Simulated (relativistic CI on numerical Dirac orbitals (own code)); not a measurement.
Level scheme of Rg⁶⁴⁺

Calculated at this level of theory: Dirac-Coulomb-Breit CI, orbitals from a KLI potential per configuration, model QED, unscaled Slater integrals (own radial code, finite nucleus).

Configuration list (outside the closed core [Ar] 3d10): 4s²4p⁶4d¹⁰4f, 4s²4p⁶4d⁹4f², 4s²4p⁵4d¹⁰4f², 4s²4p⁶4d¹⁰5s, 4s²4p⁴4d¹⁰4f³, 4s²4p⁶4d¹⁰5p, 4s4p⁶4d¹⁰4f², 4s²4p⁶4d⁹4f5s, 4s²4p⁶4d⁸4f²5s, 4s²4p⁶4d¹⁰5d, 4s²4p⁶4d⁹5s², 4s²4p⁶4d⁹4f5p, 4s²4p⁶4d¹⁰5f, 4p⁶4d¹⁰4f³, 4s²4p⁶4d⁹5s5p, 4s²4p⁶4d¹⁰5g. Levels of other configurations are missing.

The lowest level is 4s²4p⁶4d¹⁰4f ²F°5/2, with 100 % of that term; Hund's rules for 4s²4p⁶4d¹⁰4f give ²F° with J = 5/2, in agreement.

```
No.  Configuration  Term     J   E (Ry)    %  Next component (%)
  1   4s²4p⁶4d¹⁰4f   ²F°   5/2   0.0000  100                    
  2   4s²4p⁶4d¹⁰4f   ²F°   7/2   3.2705  100                    
  3     4d⁹4f²(3H)    ⁴F   5/2  27.9186   33               32 ⁴G
  4     4d⁹4f²(3H)    ⁴F   3/2  27.9694   83               13 ²D
  5     4d⁹4f²(3H)    ⁴G   7/2  28.2653   33               24 ²F
  6     4d⁹4f²(3H)    ²K  13/2  28.3968   45               30 ⁴K
  7     4d⁹4f²(3H)    ⁴H   9/2  28.6077   30               24 ²G
  8     4d⁹4f²(1D)    ²D   5/2  28.7695   25               23 ⁴F
  9     4d⁹4f²(3H)    ⁴I  11/2  28.7702   30               29 ²I
 10     4d⁹4f²(3F)    ⁴G   7/2  29.1310   29               25 ²F
 11     4d⁹4f²(3F)    ⁴D   3/2  29.1368   32               19 ²P
 12     4d⁹4f²(3F)    ⁴P   1/2  29.3861   52               19 ⁴D
 13     4d⁹4f²(3F)    ²H   9/2  29.4364   30               27 ²G
 14     4d⁹4f²(1S)    ²D   5/2  30.5599   33               20 ⁴D
 15     4d⁹4f²(3H)    ⁴F   7/2  31.0519   40               24 ⁴D
 16     4d⁹4f²(3H)    ⁴K  15/2  31.3454   69               25 ²K
 17     4d⁹4f²(3H)    ⁴G   9/2  31.3853   40               40 ⁴F
 18     4d⁹4f²(3H)    ⁴F   5/2  31.4384   47               36 ²F
 19     4d⁹4f²(3F)    ⁴H  11/2  31.5844   51               29 ⁴G
 20     4d⁹4f²(1I)    ²G   7/2  31.6535   39               31 ⁴D
 21     4d⁹4f²(3F)    ⁴H  13/2  31.7031   36               34 ²I
 22     4d⁹4f²(3H)    ²H   9/2  31.8836   46               31 ²G
 23     4d⁹4f²(1I)    ²L  17/2  31.9180   75               25 ⁴K
 24     4d⁹4f²(3F)    ⁴D   5/2  31.9384   32               31 ²F
 25     4d⁹4f²(3H)    ⁴I  13/2  31.9650   41               27 ²K
 26     4d⁹4f²(1G)    ²H  11/2  32.0264   36               27 ²I
 27     4d⁹4f²(1G)    ²D   3/2  32.0391   55               18 ²P
 28     4d⁹4f²(3H)    ⁴G   9/2  32.0453   53               21 ²H
 29     4d⁹4f²(3F)    ²G   7/2  32.0589   26               25 ²F
 30     4d⁹4f²(3F)    ⁴D   1/2  32.1838   45               44 ²P
 31     4d⁹4f²(3F)    ⁴P   3/2  32.4659   44               32 ²D
 32     4d⁹4f²(3F)    ⁴H  11/2  32.4860   58               19 ²H
 33     4d⁹4f²(3P)    ⁴D   7/2  32.6672   34               30 ²G
 34     4d⁹4f²(1I)    ²H   9/2  32.6983   45               34 ²G
 35     4d⁹4f²(1D)    ²D   5/2  32.9628   35               19 ⁴F
 36     4d⁹4f²(1I)    ²K  15/2  33.0131   63               25 ⁴I
 37     4d⁹4f²(3P)    ⁴F   9/2  33.0630   41               29 ²G
 38     4d⁹4f²(1I)    ²I  13/2  33.1641   57               21 ⁴H
 39     4d⁹4f²(1I)    ²H  11/2  33.2280   51               36 ²I
 40     4d⁹4f²(3P)    ⁴F   7/2  33.3154   54               31 ²F
 41     4d⁹4f²(3P)    ²P   1/2  33.3448   45               33 ⁴P
 42     4d⁹4f²(3P)    ²P   3/2  33.4234   33               23 ⁴P
 43     4d⁹4f²(3P)    ⁴P   5/2  33.5160   42               37 ²F
 44     4d⁹4f²(3H)    ⁴G   5/2  33.8123   37               26 ²F
 45     4d⁹4f²(3P)    ²D   3/2  34.5187   38               28 ⁴F
 46     4d⁹4f²(1I)    ²G   7/2  34.5658   52               28 ⁴H
 47     4d⁹4f²(3H)    ⁴K  17/2  34.5907   75               25 ²L
 48     4d⁹4f²(3H)    ²F   7/2  34.8652   53               18 ²G
 49     4d⁹4f²(3F)    ⁴H  13/2  34.9980   55               40 ²I
 50     4d⁹4f²(1G)    ²H  11/2  35.0965   49               40 ⁴G
 51     4d⁹4f²(1G)    ²G   9/2  35.3160   52               31 ⁴F
 52     4d⁹4f²(3H)    ⁴I  15/2  35.3275   55               38 ²K
 53     4d⁹4f²(3H)    ²H  11/2  35.4379   45               37 ⁴G
 54     4d⁹4f²(3F)    ²P   3/2  35.4947   43               35 ²D
 55     4d⁹4f²(3F)    ²D   5/2  35.5631   47               26 ²F
 56     4d⁹4f²(3H)    ⁴H  13/2  36.1237   48               41 ²I
 57     4d⁹4f²(1D)    ²F   7/2  36.2898   51               22 ⁴D
 58     4d⁹4f²(1D)    ²G   9/2  36.3445   45               40 ⁴F
 59     4d⁹4f²(3P)    ²P   1/2  36.6362   55               26 ²S
 60     4d⁹4f²(1D)    ²P   3/2  36.7615   43               34 ²D
 61     4d⁹4f²(1I)    ²H   9/2  36.8953   30               30 ⁴F
 62     4d⁹4f²(3H)    ⁴F   7/2  37.3766   23               22 ²F
 63     4d⁹4f²(1S)    ²D   5/2  37.5168   42               24 ⁴P
 64     4d⁹4f²(1S)    ²D   5/2  37.7254   51               19 ⁴D
 65     4d⁹4f²(3H)    ⁴K  11/2  38.5806   64               31 ²I
 66     4d⁹4f²(1D)    ²F   5/2  39.0628   49               31 ⁴G
 67     4d⁹4f²(3H)    ⁴I   9/2  39.2206   47               41 ²H
 68     4d⁹4f²(3F)    ⁴H   7/2  39.5661   49               43 ²G
 69     4d⁹4f²(3F)    ²P   1/2  39.7842   57               23 ⁴D
 70     4d⁹4f²(1S)    ²D   3/2  41.1234   45               34 ⁴F
```

Energies count from the lowest computed level; ° marks odd parity. Percentages are summed over parent terms; the parents shown are those of the largest component, closed shells are left out there.

The mean weight of the leading LS term, summed over parents, in these 70 levels is 47 %, and that of the leading jj configuration (from the same eigenvectors) 97 %, so jj coupling describes them better and the LS labels are nominal.

At this charge energies of transitions that change n are usually good to better than 1 %, and those within a shell (Δn = 0) to a few per cent.

LS names give the leading component of a level, which can be under half, so a name can repeat, a term be missing and a line seem to break the LS rules.

Cost: the run behind this took 2.5 s of wall time on one thread (processor not recorded).
